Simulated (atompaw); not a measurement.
# PBE PAW (atompaw) dataset for europium (Eu), scalar-relativistic all-electron reference.

atompaw 4.2.0.5 input, output lines left out:

```
Eu 63
GGA-PBE scalarrelativistic loggrid 2001 logderivrange -3 5 201
6 6 5 4 0 0
6 0 1
6 1 0
5 2 0
4 3 7
0 0 0
c
c
c
c
c
v
c
c
c
c
v
c
c
v
v
3
3.00 2.75 2.05 2.90
y
0.55
n
y
1.5
n
y
1.45
n
y
-0.2
n
bloechl besselshape
4 0 ultrasoft
```

All-electron outer shells of the reference configuration (PBE, scalar-relativistic, ld1.x):

| shell | level (eV) | outermost node (bohr) | outermost maximum (bohr) |
| --- | --- | --- | --- |
| 5s | -50.91 | 0.67 | 1.23 |
| 5p | -30.01 | 0.72 | 1.41 |
| 4f | -8.90 | – | 0.60 |
| 6s | -8.53 | 1.66 | 3.38 |
| 5d | -7.13 | 0.82 | 2.08 |
| 6p | -5.34 | 1.99 | 4.35 |

Task: Does the generator finish with these settings?

Result: Yes, a potential is produced.

Task: Estimate the cutoffs (Ry, on a coarse ladder) from which the occupation-weighted sum of valence levels, in a spherical-Bessel basis at the reference potential, stays within 10 and 1 mRy of its value at 400 Ry.

Result: 35 Ry and 45 Ry.

Task: What does a ghost test show?

Result: Ghost states, extra bound levels that the all-electron valence spectrum of the same l lacks: s at -34.4 eV, p at -24.7 eV. A true bound ghost makes a file unfit for plane-wave use.

Task: Is the overlap operator S = 1 + Σ q|β⟩⟨β| positive definite (Bessel basis up to 400 Ry)?

Result: Barely: its lowest eigenvalue is 0.023 (s channel).

Task: Which valence shell sets the plane-wave cutoff?

Result: 4f: its level needs 35 Ry to come within 1 mRy, against 8 Ry for 6s.

Cost: the atompaw run behind this took 9.9 s of wall time on one thread (processor not recorded).
